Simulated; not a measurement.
Coulomb parameter of the 6d shell of the seaborgium ion Sg2+ in the model configuration [Rn] 5f14 6d3 7s1, as a second difference U = [E(n + 1) + E(n - 1) - 2 E(n)] / (1)^2 with all orbitals relaxed. "Bare": the charge of the atom changes with n. "Screened": the 7s shell takes up the change at fixed total charge, which measures U(6d,6d) + U(7s,7s) - 2 U(6d,7s). All-electron calculation, scalar-relativistic Kohn-Sham, PBE, spin-unpolarised, spherical densities, finite nucleus; Fermi nuclear charge, rms radius 5.97 fm (estimated from 0.836 A^(1/3) + 0.57 fm). Program: a radial shooting solver on a logarithmic mesh with Libxc functionals.

case             configuration  E - E(n) (eV)
start        [Rn] 5f14 6d3 7s1          0.000
bare +1      [Rn] 5f14 6d4 7s1        -15.409
bare -1      [Rn] 5f14 6d2 7s1         25.234
screened +1      [Rn] 5f14 6d4          1.786
screened -1  [Rn] 5f14 6d2 7s2         -1.407

U(bare) = 9.825 eV, U(screened by 7s) = 0.379 eV, against the Slater integral F0(6d,6d) = 11.954 eV with frozen orbitals.

Run times: 5 timed runs behind this took 0.14 to 0.22 s of wall time each (median 0.16 s), on one thread (processor not recorded).
